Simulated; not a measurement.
A set of 12 reactions (ligand exchange), with CCSD(T)/CBS values in kJ/mol:

```json
{"reaction": "`NBF` + `[OH][InH2]` → `FB[O][InH2]` + NH₃", "ΔE": "-42.7"}
{"reaction": "`CBN([SiH3])[SiH3]` + `CC(=O)O` → `CC(=O)O[SiH3]` + `CBN[SiH3]`", "ΔE": "-42.2"}
{"reaction": "`NC(F)(F)N[SiH3]` + `B1CN1` → `[SiH3]N1BC1` + `NC(N)(F)F`", "ΔE": "-26.4"}
{"reaction": "`N[SiH2][GaH2]` + `BO` → `BO[SiH2]N` + `[GaH3]`", "ΔE": "-94.3"}
{"reaction": "`N[SiH]([SiH3])[SiH3]` + CH₃OH → `CO[SiH](N)[SiH3]` + SiH₄", "ΔE": "-106.5"}
{"reaction": "`O[SiH](O)[GeH3]` + `C=C(N)O` → `C=C(N)[O][GeH3]` + `O[SiH2]O`", "ΔE": "-20.6"}
{"reaction": "`O[SiH2][Se][SiH3]` + `C=C(S)Cl` → `C=C(Cl)S[SiH3]` + `O[SiH2][SeH]`", "ΔE": "12.2"}
{"reaction": "`CC[N](C)[Hf]([Cl])([Cl])[Cl]` + `CCNC` → `CC[N](C)[Hf]([Cl])([Cl])[N](C)CC` + HCl", "ΔE": "81.6"}
{"reaction": "`C[C](C)([AlH2])S` + `NCN` → `NC[NH][AlH2]` + `CC(C)S`", "ΔE": "-120.1"}
{"reaction": "`BOCO` + `O[Si](O)(O)O` → `BO[Si](O)(O)O` + `OCO`", "ΔE": "10.3"}
{"reaction": "`[SiH3][SiH3]` + `O[Si]Br` → `[SiH3]O[Si]Br` + SiH₄", "ΔE": "-97.0"}
{"reaction": "`[SiH3][SiH3]` + `[OH][Ga]([OH])[Cl]` → `[OH][Ga]([Cl])[O][SiH3]` + SiH₄", "ΔE": "-96.8"}
```

Calculated with an electronic-structure code (gas phase, PBE0-D4/def2-TZVP geometries, no zero-point term in ΔE). CCSD(T)/CBS adds triple-zeta CCSD(T) − MP2 to the extrapolated MP2 energy (def2 sets, frozen cores). This one scheme is used for every species. DFT in def2-TZVPP. def2 core potentials past Kr. For Br, Ga, Ge, Hf, In, Se outer-core shells are correlated without core-valence functions, which leaves a few kJ/mol of doubt a bond. Scalar relativity is left out up to krypton. One conformer a species, not always the lowest. Close contacts that the SMILES don't draw, and that count in the energies: H···Hf 2.69 Å in `CC[N](C)[Hf]([Cl])([Cl])[N](C)CC`.

Question: Give the mean, mean absolute and largest difference (level minus CCSD(T)/CBS, kJ/mol) for: PBE-D4, PBE0-D4, ωB97X-V, B2PLYP, PBE, r2SCAN, MP2/def2-TZVPP, SCS-MP2/def2-TZVPP, CCSD/def2-TZVPP, CCSD(T)/def2-TZVPP, HF/def2-QZVPP, HF/CBS(def2), MP2/CBS(def2), CCSD/CBS(def2). (An estimate is asked.)

Answer: The calculation gave: 
```tsv
level	mean	mean absolute	largest
PBE-D4	11.9	12.3	27.4
PBE0-D4	9.2	9.2	19.3
ωB97X-V	1.2	2.2	7.2
B2PLYP	-1.3	4.7	13.1
PBE	13.2	13.4	29.5
r2SCAN	3.7	4.8	12.6
MP2/def2-TZVPP	-4.4	4.9	-10.5
SCS-MP2/def2-TZVPP	-6.4	6.4	-16.3
CCSD/def2-TZVPP	-2.5	2.5	-6.8
CCSD(T)/def2-TZVPP	-1.9	2.0	-7.0
HF/def2-QZVPP	-9.5	17.7	46.2
HF/CBS(def2)	-9.7	17.8	46.3
MP2/CBS(def2)	-2.5	3.2	-8.0
CCSD/CBS(def2)	-0.5	2.0	6.8
```

The largest T1 diagnostic in the set is 0.017, for `[OH][InH2]` (customary mark 0.02).

CCSD(T)/CBS is a level of theory with its own doubt, and the functionals carry their triple-zeta basis error, so these figures describe this set and don't rank the functionals.

Wall times of runs on species here (2 to 27 atoms): PBE-D4/def2-TZVPP single point (45 runs), 0.25 to 8.5 s each on 2 to 10 threads, plus one NVIDIA H100 GPU for 4 of the runs; wB97X-V/def2-TZVPP single point (45 runs), 0.6 to 21 s each on 2 to 10 threads, plus one NVIDIA H100 GPU for 4 of the runs; CCSD(T)/def2-QZVPP single point (11 runs), 0.95 s to 8.6 min each on 2 threads, plus one NVIDIA H100 GPU for 3 of the runs; PBE0-D4/def2-TZVP vibrational analysis (36 runs), 1.5 s to 4.1 min each on 2 to 4 threads, plus one NVIDIA H100 GPU for 2 of the runs. They ran on various AMD EPYC, Arm Neoverse and Intel Xeon processors (where recorded). Some hosts and some GPUs were shared with other jobs. The program was a development build.
